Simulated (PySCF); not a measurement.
Compound: Pd(AsH3)(CO)3, C3H3AsO3Pd (singlet state).
Geometry (PBE0-D3(BJ)/def2-SVP, Å), atoms numbered from 1 in this order:
```
atom  x, y, z in Å
Pd1   -0.018    0.013   -0.769
As2    0.072   -0.090    1.782
H3     0.568    1.093    2.592
H4     0.911   -1.117    2.519
H5    -1.176   -0.311    2.616
C6     1.864    0.039   -1.353
O7     2.936    0.058   -1.738
C8    -0.999    1.691   -1.112
O9    -1.563    2.652   -1.343
C10   -0.981   -1.603   -1.366
O11   -1.516   -2.511   -1.797
```

Jobs on this species (11 atoms, 124 electrons) with PySCF (density fitting). Hardware of each: one thread, Intel Xeon Platinum 8488C (x86_64), no GPU, on a shared host. Other jobs ran on the host; a repeat could differ by tens of per cent or more. Peak memory is the resident size of the whole Python process, interpreter and libraries included.

```tsv
level and settings	work	basis functions	SCF cycles	wall time	peak memory
B3LYP/pcSseg-1 (def2-TZVP on Pd)	shieldings	198	?	?	?
CAM-B3LYP/def2-SVPD	10 singlets by full TDDFT, 4 Tamm–Dancoff triplets, polarisability, ΔSCF ions, density and orbital grids written	225	15	6.3 min	1.4 GiB
PBE0-D3(BJ)/def2-SVP, grid level 1	geometry optimisation from a GFN2-xTB start shaken at random	162	153	4.7 min	0.68 GiB
PBE0/pcSseg-1 (def2-TZVP on Pd)	shieldings, charges and field gradients, density and orbital grids written	198	16	45 s	1.3 GiB
```

Q: Fill in the missing figures.

A: 
- B3LYP/pcSseg-1 (def2-TZVP on Pd); shieldings: 31 s, 1.3 GiB, 16 SCF cycles

Q: What do all jobs in the table cost together?

A: About 12 min; the longest takes about 51 % of that, and about 12 times as long as the shortest.
